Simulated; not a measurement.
Reactions of BrClH2OSi (`O[SiH](Cl)Br`).

Program: an electronic-structure code. Geometries: PBE0-D4/def2-TZVP. ΔE: electronic, gas phase. CBS: MP2 limit from def2 TZ/QZ plus the TZ coupled-cluster correction, frozen cores. This one scheme is used for every species, atoms too. DFT in def2-TZVPP. No spin–orbit coupling; open shells (•) take unrestricted orbitals. Bonds to Br, Ge are less sure, by a few kJ/mol each and by 10 to 20 or more in all where they break to atoms, as the def2 sets lack core-valence functions. Scalar relativity is left out up to krypton. One conformer a species, not always the lowest.

| reaction | PBE0-D4 (kJ/mol) | MP2/CBS(def2) (kJ/mol) | ωB97M-V (kJ/mol) | PBE-D4 (kJ/mol) |
| --- | --- | --- | --- | --- |
| `O[SiH](Cl)Br` + `C=C` → `C=C[SiH](Cl)Br` + H₂O | 91 | 92 | 99 | 89 |
| `O[SiH](Cl)Br` + `C=C[SiH](C)O[SiH3]` → `C=C[SiH](Cl)Br` + `C[SiH](O)O[SiH3]` | -10 | -12 | -10 | -9 |
| `O[SiH](Cl)Br` + `[SH][GeH2][Cl]` → `O[SiH](Cl)[S][GeH2][Cl]` + HBr | 25 | 25 | 27 | 23 |
| `O[SiH](Cl)Br` → H• + `O[Si](Cl)Br`• | 388 | 407 | 413 | 378 |

Question: Give the CCSD(T)/CBS values in the same order. (An estimate is asked.)

Answer: the program gave: 94, -11, 26, 416 kJ/mol.

Largest T1 diagnostic: 0.012, for `O[Si](Cl)Br`•.

Wall-clock times of runs on species here: PBE0-D4/def2-TZVP vibrational analysis (8 runs), 0.8 s to 7.6 min each. They ran on 2 to 4 threads of various AMD EPYC and Arm Neoverse processors (where recorded), plus one NVIDIA H100 GPU for one of the runs. Some shared hosts and GPUs; development build.
